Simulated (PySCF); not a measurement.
Here is a job for PySCF.
```python
from pyscf import gto, scf, mcscf
import numpy

mol = gto.Mole()
mol.atom = '''
    B    -0.312208    1.035032    0.494923
    C     0.800021    1.921487   -0.197309
    H     1.764480    1.716828    0.266114
    H     0.613855    2.988074   -0.109102
    H     0.925487    1.679465   -1.250856
    C    -1.357445    1.649666    1.513722
    H    -2.024258    0.903916    1.936595
    H    -1.968719    2.407727    1.028195
    H    -0.848673    2.151226    2.334122
    O    -0.465732   -0.300635    0.232959
    C     0.349179   -1.122585   -0.452555
    C    -0.391322   -2.339538   -0.943203
    O     1.520381   -0.923170   -0.612331
    H     0.289309   -3.000644   -1.470533
    H    -1.197753   -2.028485   -1.603678
    H    -1.450100   -3.581461    1.093854
'''
mol.basis = 'sto-3g'
mol.charge = 0
mol.spin = 0
mol.verbose = 4
mol.build()

mf = scf.RHF(mol)
mf.kernel()
mc = mcscf.CASSCF(mf, 3, 4)
mc.fix_spin_(ss=0.0)
mc.kernel()
occ = numpy.linalg.eigvalsh(mc.fcisolver.make_rdm1(mc.ci, mc.ncas, mc.nelecas))[::-1]
ss = mc.fcisolver.spin_square(mc.ci, mc.ncas, mc.nelecas)[0]
print('natural occupations', occ.round(4), ' <S^2>', round(ss, 4))
```

Task: Estimate the SCF-reference HOMO-LUMO gap that PySCF with CASSCF(4,3)/STO-3G returns for this input.

Result: 7.81 eV

Task: Give the SCF-reference Mulliken (on the basis functions themselves) charges in atom order at the level CASSCF(4,3)/STO-3G.

Result: B1 0.47, C2 -0.31, H3 0.07, H4 0.06, H5 0.06, C6 -0.30, H7 0.06, H8 0.06, H9 0.06, O10 -0.34, C11 0.33, C12 -0.10, O13 -0.25, H14 0.08, H15 0.08, H16 0.00

Task: What is the computed SCF-reference dipole moment (CASSCF(4,3)/STO-3G)?

Result: 1.14 D

Task: What is the computed total energy (CASSCF(4,3)/STO-3G)?

Result: -326.8244 Eh

Task: Predict the nuclear repulsion energy from CASSCF(4,3)/STO-3G.

Result: 287.8465 Eh

Task: Estimate the natural occupations of the active orbitals that CASSCF(4,3)/STO-3G returns for this input.

Result: 2.00, 1.30, 0.70
